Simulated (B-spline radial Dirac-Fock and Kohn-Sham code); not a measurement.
## Binding energies of Hs³⁺ at several levels of theory

System: hassium as Hs³⁺, 1s2 2s2 2p6 3s2 3p6 3d10 4s2 4p6 4d10 4f14 5s2 5p6 5d10 5f14 6s2 6p6 6d4 7s1 (predicted ground configuration).

The density-functional columns are spherical, spin-unpolarised Dirac-Kohn-Sham results without Breit or QED terms: −ε is minus the orbital energy of the initial state and ΔSCF the difference of two total energies. The reference in the last column comes from Dirac-Fock (average of configuration) total-energy differences with a finite nucleus, the Breit interaction including its frequency dependence, and self-energy and vacuum-polarisation corrections. All numbers are from a radial atomic solver, in eV; a selection of levels is shown. For the 1s level of heavy atoms much of the gap between ΔSCF and the reference is the Breit and QED part, -1318.5 eV here; for other levels the error of the functional can be larger.

```
     level    PBE −ε  PBE ΔSCF    LDA −ε  LDA ΔSCF  Dirac-Fock
    K (1s)  173505.0  174543.4  173382.6  174415.9    173071.0
   L1 (2s)   34654.1   34858.0   34631.5   34835.8     34805.0
L2 (2p1/2)   33705.4   33982.9   33692.6   33970.3     33747.3
L3 (2p3/2)   24873.4   25059.3   24870.2   25056.4     25029.8
   M1 (3s)    9205.0    9266.0    9198.9    9260.1      9336.1
M2 (3p1/2)    8746.3    8814.0    8743.3    8811.0      8844.6
M3 (3p3/2)    6629.1    6682.0    6628.5    6681.5      6740.0
M4 (3d3/2)    5909.3    5974.2    5909.5    5974.4      5994.0
M5 (3d5/2)    5531.0    5591.6    5531.3    5592.0      5621.4
   N1 (4s)    2590.5    2616.7    2588.0    2614.3      2673.0
N2 (4p1/2)    2369.0    2395.8    2367.9    2394.7      2438.5
N3 (4p3/2)    1775.0    1797.7    1774.3    1797.0      1843.6
N4 (4d3/2)    1428.9    1452.3    1428.9    1452.4      1481.6
N5 (4d5/2)    1329.3    1351.7    1329.3    1351.8      1381.7
N6 (4f5/2)     874.1     898.6     874.6     899.1       904.6
N7 (4f7/2)     845.2     869.3     845.8     869.8       876.4
   O1 (5s)     665.2     678.8     665.4     679.1       702.6
O2 (5p1/2)     568.5     582.0     569.2     582.7       599.6
O3 (5p3/2)     404.0     416.0     403.7     415.8       437.5
O4 (5d3/2)     263.0     274.6     263.0     274.6       286.3
O5 (5d5/2)     239.2     250.5     239.2     250.4       262.5
O6 (5f5/2)     76.68     86.68     76.88     86.90       85.10
O7 (5f7/2)     72.17     82.03     72.37     82.23       80.71
P2 (6p1/2)     102.9     111.0     103.4     111.6       112.3
P3 (6p3/2)     71.91     79.11     72.26     79.47       80.04
 P4,5 (6d)     33.99     39.82     34.36     40.21       38.49
   Q1 (7s)     33.35     37.87     33.74     38.29       36.05
```

Question: Order the estimates of the K (1s) level by their distance from the Dirac-Fock value, nearest first.
A. PBE −ε
B. PBE ΔSCF
C. LDA −ε
D. LDA ΔSCF

Answer: C (311.6 eV), A (434.0 eV), D (1345.0 eV), B (1472.4 eV).

An eigenvalue near the reference for a deep level is a cancellation of errors: it lacks relaxation, carries self-interaction and omits Breit and QED terms.

For the outermost level NIST gives 37.7 ± 0.5 eV (semi-empirical); the differences from it are PBE −ε -4.35, PBE ΔSCF +0.17, LDA −ε -3.96, LDA ΔSCF +0.59, Dirac-Fock -1.65 eV.

Values without a named source are computed, but for edge energies of neutral atoms, which are taken from tables.
